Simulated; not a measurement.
No56+, 46 electrons, occupied as [Kr] 4d10.

All-electron calculation, scalar-relativistic Kohn-Sham, exchange-only LDA, spin-polarised, spherical densities, point nucleus. Program: a radial shooting solver on a logarithmic mesh with Libxc functionals.

Energy parts (hartree):
total: -34267.3323
kinetic: 43179.0575
electron-nucleus: -83879.0318
Hartree: 6855.9172
exchange: -423.2752

Orbitals (lengths in bohr, moments of r in powers of bohr):
| orbital | occ. | eigenvalue (hartree) | <r^4> |
|---|---|---|---|
| 1s | 2 | -5633.890 | 1.095e-07 |
| 2s | 2 | -1184.594 | 0.00001420 |
| 2p | 6 | -962.3981 | 0.00001473 |
| 3s | 2 | -386.7927 | 0.0004849 |
| 3p | 6 | -326.2193 | 0.0006272 |
| 3d | 10 | -283.2746 | 0.0004836 |
| 4s | 2 | -171.6886 | 0.007533 |
| 4p | 6 | -150.2038 | 0.01020 |
| 4d | 10 | -133.2902 | 0.01080 |
| 5s | 0 | -95.74739 | 0.06588 |
| 5p | 0 | -86.32931 | 0.08739 |

The highest occupied level is 4d at -3627.0 eV. The density falls to 0.001 e/bohr^3 at r = 0.79 bohr. For comparison, the ionisation energy in NIST's Atomic Spectra Database is 3627 eV (theoretical). In exact Kohn-Sham theory the highest level is minus the ionisation energy, but local and semilocal functionals leave it too shallow, through self-interaction and a potential that decays too fast; potentials with the right tail come closer. Summed over all electrons, <r^2> = 1.863 bohr^2, which gives a Langevin (diamagnetic) susceptibility term of -1.48 x 10^-6 cm^3/mol.

Beside tabulated values, note that scalar-relativistic runs lack spin-orbit coupling.

Time and hardware: the run behind this took 0.24 s (wall time) on one thread (processor not recorded).
